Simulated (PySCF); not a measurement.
Family: (BN)n rings. All species are isolated molecules in the gas phase. Each species was relaxed from one start; no search for lower structures was made at this level. Multiplicities of some members were assumed.

The LUMO from two functionals at the same geometries (CAM-B3LYP-D3(BJ)/def2-SVP), both in PySCF: PBE-D3(BJ)/def2-SVP and CAM-B3LYP-D3(BJ)/def2-SVP. 

```csv
species,PBE-D3(BJ)/def2-SVP (eV)
cyclo-B5N5,-1.30
cyclo-B6N6,-2.22
cyclo-B8N8,-2.33
cyclo-B9N9,-2.04
cyclo-B10N10,-2.38
cyclo-B11N11,-2.16
cyclo-B12N12,-2.39
```

Question: What does CAM-B3LYP-D3(BJ)/def2-SVP give for each?

Answer: 
- cyclo-B5N5: 0.69
- cyclo-B6N6: -0.23
- cyclo-B8N8: -0.38
- cyclo-B9N9: -0.06
- cyclo-B10N10: -0.43
- cyclo-B11N11: -0.20
- cyclo-B12N12: -0.45
Over these rows, drawn at random from the members with no instability flagged (it was tested for open shells, ions and some series alone), PBE minus CAM-B3LYP-D3(BJ): mean -1.96 eV, from -1.99 eV to -1.94 eV.
